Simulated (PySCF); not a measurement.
CH5BF2O, neutral, multiplicity 1. Atoms are numbered in the order given.

```xyz
10

B      0.6478    -0.5022     0.4616
H      1.8044    -0.8313     0.2720
F      0.4343     0.4676     1.3969
F     -0.3060    -1.4649     0.4395
C     -0.9772     0.9226    -1.1013
O      0.3209     0.3313    -1.0002
H     -1.1120     1.7015    -0.3378
H     -1.6900     0.1101    -0.9234
H     -1.1155     1.3282    -2.1123
H      1.0148     0.9924    -1.1242
```
Charge 0, spin multiplicity 1.

The structure is a stationary point at PBE0-D3(BJ)/def2-SVP. The structure was generated by enumeration; whether it is a known compound was not checked.

Level of theory: PBE/def2-TZVP run with PySCF.

ESP charges are fitted to the potential on shells at 1.4 to 2.0 van der Waals radii. Atomic charges (e):

| atom | Mulliken | meta-Löwdin | ESP fit | Löwdin | IAO |
|---|---|---|---|---|---|
| B1 | 0.30 | 0.41 | 0.42 | -1.11 | 0.47 |
| H2 | -0.09 | -0.05 | -0.15 | 0.03 | -0.06 |
| F3 | -0.27 | -0.35 | -0.29 | 0.26 | -0.37 |
| F4 | -0.27 | -0.33 | -0.26 | 0.27 | -0.36 |
| C5 | -0.24 | -0.16 | -0.26 | -0.31 | -0.24 |
| O6 | -0.22 | -0.31 | -0.37 | 0.28 | -0.34 |
| H7 | 0.15 | 0.13 | 0.14 | 0.12 | 0.16 |
| H8 | 0.16 | 0.16 | 0.19 | 0.13 | 0.19 |
| H9 | 0.14 | 0.13 | 0.14 | 0.12 | 0.16 |
| H10 | 0.33 | 0.37 | 0.43 | 0.22 | 0.39 |

Computed Mayer and Wiberg (Löwdin basis) orders of the bonds:
| bond | Mayer | Wiberg |
|---|---|---|
| B1–H2 | 0.95 | 0.91 |
| B1–F3 | 1.14 | 1.99 |
| B1–F4 | 1.16 | 2.02 |
| B1–O6 | 0.53 | 0.91 |
| C5–O6 | 0.91 | 1.41 |
| C5–H7 | 0.96 | 0.93 |
| C5–H8 | 0.96 | 0.92 |
| C5–H9 | 0.96 | 0.94 |
| O6–H10 | 0.87 | 0.93 |
